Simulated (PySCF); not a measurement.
The aim was a calculation of glyoxal (C2H2O2), singlet, at a GFN2-xTB geometry with SCAN/6-31G* in PySCF.

PySCF was given this input:
```python
from pyscf import gto, scf, dft

mol = gto.Mole()
mol.atom = '''
C     0.02026430    0.75833993
C    -0.02026430   -0.75833993   -0.00748046
O     1.03960208    1.38537393    0.03158832
H    -0.97907997    1.22841153   -0.00597192
O    -1.03960208   -1.38537393   -0.03158832
H     0.97907997   -1.22841153    0.00597192
'''
mol.basis = '6-31g*'
mol.charge = 0
mol.spin = 0
mol.verbose = 4
mol.build()

mf = dft.RKS(mol)
mf.xc = 'scan'
mf.kernel()
```

What the program printed (banner, timings and long lists left out):

```
Traceback (most recent call last):
  File "input.py", line 16, in <module>
  File "site-packages/pyscf/gto/mole.py", line 2558, in build
  File "site-packages/pyscf/gto/mole.py", line 392, in format_atom
  File "site-packages/pyscf/gto/mole.py", line 4028, in from_zmatrix
ValueError: Zmatrix format error at L1 C    -0.02026430   -0.75833993   -0.00748046
```

Task: Diagnose this run.

Result: The z coordinate of atom 1 was lost. The program stops before any SCF cycle: `ValueError: Zmatrix format error at L1 C    -0.02026430   -0.75833993   -0.00748046`. Mend: give three coordinates.
```diff
 mol.atom = '''
-C     0.02026430    0.75833993
-C    -0.02026430   -0.75833993   -0.00748046
-O     1.03960208    1.38537393    0.03158832
-H    -0.97907997    1.22841153   -0.00597192
-O    -1.03960208   -1.38537393   -0.03158832
-H     0.97907997   -1.22841153    0.00597192
+    C     0.020264    0.758340    0.007480
+    C    -0.020264   -0.758340   -0.007480
+    O     1.039602    1.385374    0.031588
+    H    -0.979080    1.228412   -0.005972
+    O    -1.039602   -1.385374   -0.031588
+    H     0.979080   -1.228412    0.005972
 '''
```
The mended run converges to -227.72114 Eh.
